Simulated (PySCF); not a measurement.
Numbering as in the mapped SMILES `[CH2:1]=[C:2]([CH3:3])[SiH2:4][O:5]/[C:6]([C:7]#[N:8])=[CH:9]/[CH3:10]` (H(Xn): hydrogen on atom n). Ha(C1) is cis to C3; Hb(C1) is trans to C3.

One conformer, no solvent model, no relativistic terms, rapidly exchanging positions averaged. Shieldings: GIAO PBE0/pcSseg-1; geometry: GFN2-xTB; PySCF 2.14.0 with density-fitted response routines.

δ = σ(ref) − σ, references computed at the same level: ¹³C, ¹H, ²⁹Si vs TMS; H2O for ¹⁷O; ¹⁵N vs NH3.

```
 atoms  nucleus  count  Hirshfeld charge  δ (ppm)
H(Si4)       ¹H      2             -0.08     5.05
    C3      ¹³C      1             -0.12        ?
 H(C9)       ¹H      1              0.05        ?
    C1      ¹³C      1             -0.09        ?
    C9      ¹³C      1             -0.04        ?
 H(C3)       ¹H      3              0.05     1.92
    C6      ¹³C      1              0.08    135.3
    C2      ¹³C      1             -0.09    143.6
H(C10)       ¹H      3              0.05     2.16
Hb(C1)       ¹H      1              0.04     6.18
   Si4     ²⁹Si      1              0.40    -37.5
    N8      ¹⁵N      1             -0.21    321.0
Ha(C1)       ¹H      1              0.05     6.39
    O5      ¹⁷O      1             -0.18     93.4
   C10      ¹³C      1             -0.11     17.3
    C7      ¹³C      1              0.08        ?
```

Task: Estimate the values marked ?.

Result: 
- C1: 138.1 ppm, terminal =CH2 carbon; an sp2 carbon of a C=C bond
- C9: 127.1 ppm, β carbon of an enol-ether or enamine type C=C
- C7: 119.3 ppm, nitrile carbon; typical of a nitrile
- C3: 23.7 ppm, allylic methyl carbon; aliphatic region, no heteroatom directly attached
- H(C9): 5.62 ppm, hydrogen on a β carbon of an enol-ether or enamine type C=C; a vinylic proton, deshielded by the sp2 carbon and the C=C anisotropy

Shifts are as computed. Against solution values, carbons near 30 ppm lie about +3 ppm off and those near 130 ppm about +5 ppm. Of 1309 compounds with measured shifts, 239 miss one by over three times the rms of a fit or turn the order of signals round; such compounds aren't used in these exercises. Experimental scales use liquid or dissolved standards, which lie at an offset from isolated NH3 (liquid NH3: subtract about 20 ppm) and H2O (liquid H2O: subtract about 36 ppm). Unscaled 15N shifts of sp2 nitrogen come out 20 to 40 ppm too high even then.

Timing: the PBE0/pcSseg-1 NMR shielding run behind this (21 atoms in its input) needed 1.7 min of wall time on one thread of Arm Neoverse N1, with a peak memory of 1.1 GiB. The host was shared with other jobs, which can slow a run.
